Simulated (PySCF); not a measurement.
Isomers of C6H10F2O2.

All values: PBE0/pcSseg-1 (PySCF) at GFN2-xTB geometries, gas phase, one conformer each.

Problem. Rank by the lowest IAO charge on any atom, highest value first.
A. `[CH2:1]=[C:2]([O:3][CH:4]([CH3:5])[CH3:6])[O:7][CH:8]([F:9])[F:10]` with C1–C2–O3–C4 -4°, C2–O3–C4–C5 82°, C1–C2–O7–C8 -179°, C2–O7–C8–F9 165°
B. `[CH3:1][CH2:2][C@@H:3]1[CH2:4][O:5][C@@H:6]([CH:7]([F:8])[F:9])[O:10]1` with C1–C2–C3–C4 -76°, O5–C6–C7–F8 -161°, C2–C3–C4–O5 -111°, C3–C4–O5–C6 -24°, C4–O5–C6–C7 -90°, O5–C6–O10–C3 -27°
C. `[CH3:1][CH2:2][C@@:3]1([O:4][CH:5]([F:6])[F:7])[O:8][C@H:9]1[CH3:10]` with C1–C2–C3–O4 67°, C2–C3–O4–C5 88°, C3–O4–C5–F6 -91°

Solution. B (-0.422 e), C (-0.439 e), A (-0.473 e).

Problem. Rank by HOMO–LUMO gap, lowest first.
A. `[CH3:1][CH2:2][C@@H:3]([O:4][CH3:5])[C@H:6]([F:7])[C:8](=[O:9])[F:10]` with C1–C2–C3–O4 -57°, C2–C3–O4–C5 -158°, C2–C3–C6–F7 164°, C3–C6–C8–O9 80°
B. `[CH3:1][CH2:2][C@@H:3]1[CH2:4][O:5][C@@H:6]([CH:7]([F:8])[F:9])[O:10]1` with C1–C2–C3–C4 -76°, O5–C6–C7–F8 -161°, C2–C3–C4–O5 -111°, C3–C4–O5–C6 -24°, C4–O5–C6–C7 -90°, O5–C6–O10–C3 -27°
C. `[CH3:1][CH:2]([CH3:3])[C@@H:4]1[O:5][C@@H:6]1[O:7][CH:8]([F:9])[F:10]` with C1–C2–C4–O5 -87°, O5–C6–O7–C8 64°, C6–O7–C8–F9 79°
D. `[CH2:1]=[C:2]([O:3][CH:4]([CH3:5])[CH3:6])[O:7][CH:8]([F:9])[F:10]` with C1–C2–O3–C4 -4°, C2–O3–C4–C5 82°, C1–C2–O7–C8 -179°, C2–O7–C8–F9 165°
E. `[CH3:1][CH2:2][C@@:3]1([O:4][CH:5]([F:6])[F:7])[O:8][C@H:9]1[CH3:10]` with C1–C2–C3–O4 67°, C2–C3–O4–C5 88°, C3–O4–C5–F6 -91°

Solution. A (6.85 eV), D (7.71 eV), B (9.10 eV), E (9.76 eV), C (9.94 eV).

Problem. Rank by dipole moment, highest first.
A. `[CH3:1][CH2:2][CH2:3][C@@H:4]1[O:5][C@H:6]1[O:7][CH:8]([F:9])[F:10]` with C1–C2–C3–C4 -64°, C2–C3–C4–O5 165°, O5–C6–O7–C8 -65°, C6–O7–C8–F9 167°
B. `[CH3:1][CH2:2][C@@H:3]1[CH2:4][O:5][C@@H:6]([CH:7]([F:8])[F:9])[O:10]1` with C1–C2–C3–C4 -76°, O5–C6–C7–F8 -161°, C2–C3–C4–O5 -111°, C3–C4–O5–C6 -24°, C4–O5–C6–C7 -90°, O5–C6–O10–C3 -27°
C. `[CH2:1]=[C:2]([O:3][CH:4]([CH3:5])[CH3:6])[O:7][CH:8]([F:9])[F:10]` with C1–C2–O3–C4 -4°, C2–O3–C4–C5 82°, C1–C2–O7–C8 -179°, C2–O7–C8–F9 165°
D. `[CH3:1][CH2:2][C@@:3]1([O:4][CH:5]([F:6])[F:7])[O:8][C@H:9]1[CH3:10]` with C1–C2–C3–O4 67°, C2–C3–O4–C5 88°, C3–O4–C5–F6 -91°
E. `[CH3:1][CH:2]([CH3:3])[C@@H:4]1[O:5][C@@H:6]1[O:7][CH:8]([F:9])[F:10]` with C1–C2–C4–O5 -87°, O5–C6–O7–C8 64°, C6–O7–C8–F9 79°

Solution. C (4.20 D), D (3.41 D), A (3.05 D), E (2.60 D), B (2.40 D).

All values together:

```tsv
SMILES	μ (D)	HOMO (eV)	LUMO (eV)	lowest IAO charge (e)	highest IAO charge (e)	lowest Hirshfeld charge (e)	highest Hirshfeld charge (e)
CC[C@@H](OC)[C@H](F)C(=O)F	2.49	-7.89	-1.04	-0.427 (C)	+0.598 (C)	-0.208 (O)	+0.237 (C)
CC[C@@]1(OC(F)F)O[C@H]1C	3.41	-8.51	1.25	-0.439 (C)	+0.602 (C)	-0.153 (O)	+0.199 (C)
CC(C)[C@@H]1O[C@@H]1OC(F)F	2.60	-8.50	1.43	-0.420 (C)	+0.608 (C)	-0.154 (O)	+0.203 (C)
C=C(OC(C)C)OC(F)F	4.20	-6.79	0.92	-0.473 (C)	+0.608 (C)	-0.179 (C)	+0.197 (C)
CCC[C@@H]1O[C@H]1OC(F)F	3.05	-8.56	1.26	-0.421 (C)	+0.609 (C)	-0.156 (O)	+0.202 (C)
CC[C@@H]1CO[C@@H](C(F)F)O1	2.40	-7.75	1.34	-0.422 (C)	+0.412 (C)	-0.151 (O)	+0.131 (C)
```

Conformers: `[CH3:1][CH2:2][C@@H:3]([O:4][CH3:5])[C@H:6]([F:7])[C:8](=[O:9])[F:10]` with C1–C2–C3–O4 -57°, C2–C3–O4–C5 -158°, C2–C3–C6–F7 164°, C3–C6–C8–O9 80°; `[CH3:1][CH2:2][C@@:3]1([O:4][CH:5]([F:6])[F:7])[O:8][C@H:9]1[CH3:10]` with C1–C2–C3–O4 67°, C2–C3–O4–C5 88°, C3–O4–C5–F6 -91°; `[CH3:1][CH:2]([CH3:3])[C@@H:4]1[O:5][C@@H:6]1[O:7][CH:8]([F:9])[F:10]` with C1–C2–C4–O5 -87°, O5–C6–O7–C8 64°, C6–O7–C8–F9 79°; `[CH2:1]=[C:2]([O:3][CH:4]([CH3:5])[CH3:6])[O:7][CH:8]([F:9])[F:10]` with C1–C2–O3–C4 -4°, C2–O3–C4–C5 82°, C1–C2–O7–C8 -179°, C2–O7–C8–F9 165°; `[CH3:1][CH2:2][CH2:3][C@@H:4]1[O:5][C@H:6]1[O:7][CH:8]([F:9])[F:10]` with C1–C2–C3–C4 -64°, C2–C3–C4–O5 165°, O5–C6–O7–C8 -65°, C6–O7–C8–F9 167°; `[CH3:1][CH2:2][C@@H:3]1[CH2:4][O:5][C@@H:6]([CH:7]([F:8])[F:9])[O:10]1` with C1–C2–C3–C4 -76°, O5–C6–C7–F8 -161°, C2–C3–C4–O5 -111°, C3–C4–O5–C6 -24°, C4–O5–C6–C7 -90°, O5–C6–O10–C3 -27°.

Timing: 6 timed runs behind this (PBE0/pcSseg-1 NMR shielding; inputs of 20 atoms) took 38 s to 2.9 min of wall time each (median 52 s), on one thread of Arm Neoverse V1 or Arm Neoverse V2 (where recorded). Some hosts were shared with other jobs.
